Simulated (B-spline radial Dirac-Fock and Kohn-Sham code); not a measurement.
**Ionisation of each subshell: Rf⁸⁹⁺**

System: Rf⁸⁹⁺, configuration [Ne] 3s2 3p3 (predicted ground configuration); nuclear rms radius 5.9532 fm (A = 267).

The computed values come from a B-spline atomic structure program: Dirac-Fock energy differences between relaxed states, corrected for Breit and QED terms. Electron correlation is not included. Energies are counted from the vacuum level. Subshells whose hole state is unreliable or did not converge are left out.

All terms are in eV, carry their sign (relaxation lowers the binding energy) and add up to the binding energy; ⟨r⟩ is the mean radius of the orbital in the initial state.

| subshell | −ε (Koopmans) | relaxation | Breit | QED | binding energy | ⟨r⟩ (bohr) |
| --- | --- | --- | --- | --- | --- | --- |
| K | 167315.9 | -41.99 | -730.79 | -401.23 | 166141.9 | 0.011 |
| L1 | 40062.1 | -7.77 | -94.85 | -74.16 | 39885.3 | 0.046 |
| L3 | 31817.8 | -7.09 | -70.00 | -11.63 | 31729.1 | 0.048 |
| M1 | 15928.4 | -0.83 | -24.03 | -19.60 | 15884.0 | 0.115 |
| M2,3 | 14276.1 | -0.82 | -24.29 | -4.14 | 14246.9 | 0.124 |

For the deepest level, K (1s), the Breit terms make up -0.440 % of the binding energy, QED -0.241 % and orbital relaxation -0.025 %.

Going to the tabulated ground configuration of the next ion removes an electron from M2,3 (3p), computed at 14246.9 eV. NIST lists 13600 ± 300 eV as the ionisation energy of this species (theoretical), -646.91 eV from the computed value. Where a p, d or f shell is open in either ion the computed value averages over both j values and all terms, while the table refers to the lowest levels; that difference holds spin-orbit splitting (largest in heavy or highly charged ions), term energies where several electrons share open shells, and correlation, and it can reach 10 % or more.
